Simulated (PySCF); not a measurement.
## Bonding in `CO[C@@H](CC#N)[Si@@H](N)O[SiH3]`

C4H12N2O2Si2.
Numbering: `[CH3:1][O:2][C@@H:3]([CH2:4][C:5]#[N:6])[Si@@H:7]([NH2:8])[O:9][SiH3:10]` (hydrogens: H11, H12, H13 on C1; H14 on C3; H15, H16 on C4; H17 on Si7; H18, H19 on N8; H20, H21, H22 on Si10)

Geometry (GFN2-xTB, Å), atoms numbered from 1 in this order:
```
atom  x, y, z in Å
C1    -2.7156   -0.5223   -1.1931
O2    -1.3764   -0.9343   -1.0595
C3    -0.6054   -0.1891   -0.1340
C4    -0.9305   -0.5422    1.3332
C5    -2.1065    0.1266    1.8148
N6    -3.0365    0.6857    2.1802
Si7    1.2060   -0.6140   -0.5671
N8     1.4609    0.0654   -2.1224
O9     2.2072    0.0952    0.4917
Si10   2.9549    1.3248    1.2430
H11   -3.1379   -1.1056   -2.0102
H12   -3.2922   -0.7058   -0.2806
H13   -2.7767    0.5456   -1.4358
H14   -0.7995    0.8849   -0.2807
H15   -1.0650   -1.6237    1.4183
H16   -0.0862   -0.2431    1.9597
H17    1.4657   -2.0374   -0.3545
H18    0.7747   -0.1257   -2.8342
H19    2.3884    0.0448   -2.5153
H20    4.0663    0.6787    1.9362
H21    3.4011    2.2874    0.2394
H22    1.9927    1.9235    2.1701
```

Bond orders from the PBE0/pcSseg-1 density (PySCF). The structure is a single GFN2-xTB conformer in the gas phase; no vibrational or solvent corrections.

(1) Where do the orders between heavy atoms depart from those drawn in the SMILES?

(2) Set the Mayer orders of the bonds between heavy atoms beside their lengths.

## Answers

(1) The largest departure is 0.210, at C3–Si7 (drawn single, 0.790). Drawn single, order below 0.88: C3–Si7 (0.790).

(2) 
| bond | drawn as | length (Å) | Mayer order |
| --- | --- | --- | --- |
| C1–O2 | single | 1.408 | 0.911 |
| O2–C3 | single | 1.416 | 0.896 |
| C3–C4 | single | 1.544 | 0.987 |
| C4–C5 | single | 1.436 | 1.029 |
| C5–N6 | triple | 1.145 | 3.043 |
| C3–Si7 | single | 1.910 | 0.790 |
| Si7–N8 | single | 1.716 | 1.069 |
| Si7–O9 | single | 1.621 | 0.927 |
| O9–Si10 | single | 1.623 | 0.917 |

Bonds between the same two heavy elements. C–O: all 2 within 0.02 of one another (0.896 to 0.911). C–C: lowest C3–C4 (0.987, 1.544 Å), highest C4–C5 (1.029, 1.436 Å). O–Si: all 2 within 0.02 of one another (0.917 to 0.927).

**Question.** And the bonds to hydrogen?

**Answer.** C–H: 0.91 to 0.97 (6 bonds); H–Si: 0.90 to 0.93 (4 bonds); H–N: 0.94 to 0.95 (2 bonds).

**Question.** Sum the orders of all bonds at each heavy atom with more than one neighbour and set the sums beside the valence in the SMILES.

**Answer.** C1 3.797 (drawn 4), O2 1.807 (drawn 2), C3 3.594 (drawn 4), C4 3.836 (drawn 4), C5 4.072 (drawn 4), Si7 3.683 (drawn 4), N8 2.961 (drawn 3), O9 1.844 (drawn 2), Si10 3.705 (drawn 4). Orders between atoms that aren't bonded are not in these sums.

The Mayer order sums products of elements of PS (density times overlap matrix) between the two atoms' basis functions, so it depends on the basis set.

Timing: the PBE0/pcSseg-1 NMR shielding run behind this (22 atoms in its input) took 2.1 min of wall time on one thread of Arm Neoverse N1, with a peak memory of 1.1 GiB. The host was shared, so the time is rough.
